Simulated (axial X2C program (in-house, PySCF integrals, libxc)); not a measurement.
Excited states of RfH⁺ by EOM-EE-CCSD

Computed with an axial X2C code built on PySCF integrals: two-component X2C with atomic mean-field Coulomb and Gaunt terms, Gaussian nuclei, basis Rf dyall-acv3z, H dyall-av3z with contracted cores.

R = 1.789 Å (near the PBE0 minimum at charge 1 of the determinant lowest at the starting distance; the state shown can have its own minimum elsewhere).

Hartree–Fock spinors of RfH⁺ (one of each Kramers pair; a window near the gap, which can cut inner shells):

```
  ω  occupied  ε (eV)                    character
1/2       yes  -18.30  53% H s, 20% Rf s, 18% Rf d
1/2       yes  -13.92  48% Rf s, 29% Rf d, 8% Rf p
1/2        no   -4.99           60% Rf p, 36% Rf d
3/2        no   -4.60                     96% Rf d
5/2        no   -4.17                     98% Rf d
1/2        no   -4.12   75% Rf d, 13% Rf p, 9% H p
3/2        no   -4.10   82% Rf d, 14% Rf p, 2% H p
1/2        no   -3.87  73% Rf p, 11% H p, 10% Rf d
```

Vertical excitation energies from the closed-shell determinant state of RfH⁺:

```
 Ω  excitation (eV)   cm⁻¹        hole of the leading pair  particle of the leading pair  weight of the pair (for Ω = 0 its time-reversed partner can hold as much again)  singles weight
 1            1.032   8320  44% Rf sσ, 31% Rf dσ, 8% Rf pσ           90% Rf dδ, 8% Rf dπ                                                                             0.97            0.98
 2            1.235   9963  43% Rf sσ, 31% Rf dσ, 9% Rf pσ          84% Rf dδ, 14% Rf dπ                                                                             0.73            0.97
0⁻            1.590  12825  41% Rf sσ, 33% Rf dσ, 9% Rf pσ           81% Rf dπ, 7% Rf pπ                                                                             0.48            0.97
 3            1.677  13524  45% Rf sσ, 30% Rf dσ, 8% Rf pσ                     99% Rf dδ                                                                             0.98            0.98
0⁺            1.679  13546  41% Rf sσ, 33% Rf dσ, 9% Rf pσ           85% Rf dπ, 6% Rf pπ                                                                             0.48            0.97
 1            1.732  13973  39% Rf sσ, 34% Rf dσ, 9% Rf pσ                     84% Rf dπ                                                                             0.87            0.96
```

This point took 44 s on 1 thread of Intel(R) Xeon(R) Platinum 8375C CPU @ 2.90GHz (Ice Lake), on a shared host.

Reference electrons by ω block (each with its −ω partner): 1/2: 28, 3/2: 15, 5/2: 7, 7/2: 2. 12 electrons of RfH⁺ correlated (inner shells frozen), 88 natural virtual spinors (a truncated set); levels can be off by some tenths of an eV. Roots sought by Ω: (0: 5, 1: 4, 2: 3, 3: 1); rows need 60 % singles weight and stop where some Ω has no more roots. Missing are any skipped roots, higher Ω and states of a further excitation; these come out far too high here and may in truth be low or lowest. T1 of the reference 0.017 (Lee–Taylor). Number of frozen shells: Rf 5 s, 4 p, 3 d, 2 f; H none.
